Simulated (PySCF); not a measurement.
These compounds are isomers of formula C7H10O2Si.

A. `InChI=1S/C7H10O2Si/c1-2-7-4-3-6(5-8)9-10-7/h2-4,8H,1,5,10H2`
B. SMILES C1(C=O)=CC(CO[SiH3])=CC1
C. SMILES [SiH2]1[C@@H](C2(C(=O)O)CC2)C=C1
D. `C1(=O)CC=C[Si@]12CCOC2`
E. `Cc1cc(O)cc(O[SiH3])c1`

Spectrum 1. ¹H NMR (300 MHz, computed): δ 7.54 (m, 1H), 6.72 (d, 1H), 4.50 (m, 1H), 3.96 (m, 1H), 3.36 (m, 1H), 3.22 (m, 1H), 2.89 (m, 1H), 2.83 (m, 1H), 1.23 (m, 1H), 0.97 (m, 1H). ¹³C{¹H} NMR (computed): δ 257.3 (C), 158.7 (CH), 137.6 (CH), 73.3 (CH2), 60.9 (CH2), 52.7 (CH2), 17.7 (CH2).

Spectrum 2. ¹H NMR (300 MHz, computed): δ 6.84 (m, 1H), 6.48 (m, 1H), 5.93 (br s, 1H), 5.13 (m, 1H), 4.76 (m, 1H), 2.78 (m, 1H), 1.71 (m, 1H), 1.23 (m, 1H), 1.10 (m, 1H), 0.90 (m, 1H). ¹³C{¹H} NMR (computed): δ 185.3 (C), 158.0 (CH), 154.1 (CH), 40.6 (CH), 26.1 (C), 18.7 (CH2), 15.8 (CH2).

Spectrum 3. ¹H NMR (300 MHz, computed): δ 6.87 (d, 1H), 6.80 (m, 1H), 6.02 (s, 2H), 5.31 (m, 1H), 5.22 (d, 1H), 4.75 (m, 1H), 4.57 (s, 2H), 1.91 (br s, 1H). ¹³C{¹H} NMR (computed): δ 165.7 (C), 149.9 (CH), 148.8 (CH), 126.3 (C), 119.1 (CH2), 103.1 (CH), 68.0 (CH2).

Spectrum 4. ¹H NMR (300 MHz, computed): δ 6.66 (s, 1H), 6.60 (s, 1H), 5.73 (s, 1H), 5.11 (s, 3H), 4.14 (br s, 1H), 2.40 (s, 3H). ¹³C{¹H} NMR (computed): δ 164.3 (C), 162.7 (C), 147.4 (C), 117.6 (CH), 112.7 (CH), 100.5 (CH), 23.9 (CH3).

Spectrum 5. ¹H NMR (300 MHz, computed): δ 10.10 (s, 1H), 7.28 (t, 1H), 7.11 (s, 1H), 5.04 (s, 3H), 4.84 (s, 2H), 3.43 (m, 2H). ¹³C{¹H} NMR (computed): δ 188.3 (CH), 157.6 (C), 154.0 (C), 152.0 (CH), 146.8 (CH), 67.4 (CH2), 42.3 (CH2).

Theoretical values (PySCF 2.14): coordinates at the GFN2-xTB level, shielding tensors at PBE0/pcSseg-1 (GIAO). A single conformation, equivalent nuclei averaged, relativity neglected, isolated molecule.

Scale: TMS for ¹H (31.72 ppm) and ¹³C (186.93 ppm) (reference shieldings calculated alike). Where no couplings were computed, multiplicities follow the n + 1 count of equivalent neighbours, and m marks all less simple cases (inequivalent or close neighbours, rings, F or P nearby). Acid and N–H amide carbonyl carbons lie up to 10 ppm further downfield in solution (hydrogen bonding). Shifts are as computed. Against solution values, carbons near 30 ppm lie about +3 ppm off and those near 130 ppm about +5 ppm. Of 1309 compounds with measured shifts, 239 miss one by over three times the rms of a fit or turn the order of signals round; such compounds aren't used in these exercises. OH and NH positions are gas-phase values without hydrogen bonding to other molecules.

Match each spectrum to its structure.

## Answers

1–D, 2–C, 3–A, 4–E, 5–B.

- Spectrum 1 (D): 7 ¹³C signals; δC 158.7 is an alkene CH; δC 137.6 is an alkene CH.
- Spectrum 2 (C): 7 ¹³C signals; δC 185.3 is a carboxylic acid carbon; δC 158.0 is an alkene CH.
- Spectrum 3 (A): 7 ¹³C signals; δC 165.7 is an alkene carbon bearing oxygen; δC 149.9 is an alkene CH.
- Spectrum 4 (E): 7 ¹³C signals; δC 164.3 is an aromatic carbon bearing oxygen; δC 162.7 is an aromatic carbon bearing oxygen.
- Spectrum 5 (B): 7 ¹³C signals; δC 188.3 is an aldehyde carbonyl carbon; δC 157.6 is an α carbon of a C=C–C=O unit.

Run times: 5 timed runs behind this (PBE0/pcSseg-1 NMR shielding; inputs of 20 atoms) needed 50 s to 2.1 min of wall time each (median 1.9 min), on one thread of Arm Neoverse N1 or Arm Neoverse V1. The hosts were shared with other jobs, which can slow a run.
